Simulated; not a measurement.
A nudged elastic band was laid between two geometries of BCl2HO + H2 (7 atoms, charge 0, multiplicity 1).

Computed with RKS PBE0-D4/6-31G* in the program.

```
movable images  : 7
climbing image  : yes
spring          : 5.0 eV/Å²
optimiser       : quadratic models (default)
start path      : through a guess of the saddle point
force threshold : 0.05 eV/Å
iteration limit : 59
end points      : relaxed
```

Initial state:

```xyz
7
Properties=species:S:1:pos:R:3
B 0.144 -0.675 0.019
Cl 0.018 -1.236 1.689
Cl 1.689 -0.698 -0.799
O -0.928 -0.222 -0.651
H -1.734 -0.245 -0.118
H -0.095 2.340 0.548
H 0.166 2.495 1.227
```

Final state:

```xyz
7
Properties=species:S:1:pos:R:3
B 0.571 0.463 -0.598
Cl -1.244 0.632 3.133
Cl 0.978 -0.159 -2.194
O -0.432 -0.089 0.121
H -0.876 -0.827 -0.321
H 1.176 1.375 -0.136
H -0.913 0.364 1.909
```

(1) Which bonds break or form, and what moves?

(2) Give the energies along the band, and the barrier.

(3) What is the geometry of the highest image?

The band took 18 iterations and about 6 core-minutes.

Results:

(1) Bonds broken: B1–Cl2, H6–H7. Bonds formed: B1–H6, Cl2–H7. BCl2HO + H2 becomes BClH2O + ClH.

(2) It converged. The highest image is number 3 of 0 to 8, 1.93 eV above the first end and 1.41 eV above the last; the last end lies 0.51 eV above the first. Neighbouring images differ by up to 1.5 eV, so the band resolves the path poorly. A vibrational analysis at the climbing image gives one clearly imaginary mode, 951i cm⁻¹: a first-order saddle point. The orbitals stay closed-shell, which can raise the energy where a bond breaks towards radicals; this wasn't checked here.

```csv
image,path coordinate (Å),energy (eV),B1–Cl2 (Å),H6–H7 (Å),B1–H6 (Å)
0,0.00,0.00,1.77,0.74,3.07
1,1.12,0.25,1.77,0.74,2.52
2,2.24,0.38,1.77,0.75,2.23
3,3.35,1.93,2.16,1.00,1.31
4,4.26,0.80,2.98,1.79,1.20
5,5.16,0.66,3.40,2.56,1.19
6,6.06,0.58,3.62,2.87,1.19
7,6.96,0.53,3.95,3.00,1.19
8,7.86,0.51,4.15,3.09,1.19
```

(3) 
```xyz
7
Properties=species:S:1:pos:R:3
B 0.004 0.274 0.066
Cl 0.142 -0.184 2.170
Cl 1.423 -0.420 -0.740
O -1.275 0.147 -0.360
H -1.443 -0.714 -0.765
H 0.215 1.543 0.322
H 0.194 1.112 1.222
```

The run took 6.4 min on 1 thread of Arm Neoverse V2 (shared host), peak memory 0.14 GiB.
